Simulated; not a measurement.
Species: Ni4+. Configuration: [Ar] 3d6. Method: Dirac Kohn-Sham, revPBE, spin-unpolarised, spherical densities, finite nucleus; open shells are shared between the two j in proportion to 2j + 1; Fermi nuclear charge, rms radius 3.7757 fm; computed with a radial shooting solver on a logarithmic mesh with Libxc functionals.

Spin-orbit splittings of the eigenvalues, e(l+1/2) - e(l-1/2), with zeta = 2 splitting/(2l+1) and mean radii in bohr:

| shell | occ. | splitting (eV) | zeta (eV) | <r> j=l-1/2 | <r> j=l+1/2 |
|---|---|---|---|---|---|
| 2p | 6 | 17.47 | 11.65 | 0.2131 | 0.2163 |
| 3p | 6 | 2.315 | 1.543 | 0.7512 | 0.7600 |
| 3d | 6 | 0.2981 | 0.1192 | 0.8378 | 0.8411 |

Time and hardware: the run behind this needed 0.07 s of wall time on one thread (processor not recorded).
